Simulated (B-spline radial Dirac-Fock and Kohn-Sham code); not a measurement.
Model: Dirac-Fock (average of configuration) total-energy differences with a finite nucleus, the Breit interaction including its frequency dependence, and self-energy and vacuum-polarisation corrections. Program: a radial atomic solver. Free atoms and ions in their tabulated ground configurations, energies from the vacuum level.

Q: Order these levels by binding energy, lowest first.
A. Es³⁺ 4d5/2
B. Re⁴⁺ 4p1/2
C. Sc⁺ 2s
D. Pr⁺ 3d3/2
E. At²⁺ 4p3/2
F. Ta²⁺ 4p1/2

A: F (494.9 eV), C (518.4 eV), B (582.7 eV), E (786.4 eV), D (960.0 eV), A (1007.6 eV).

Values without a named source are computed, but for edge energies of neutral atoms, which are taken from tables.
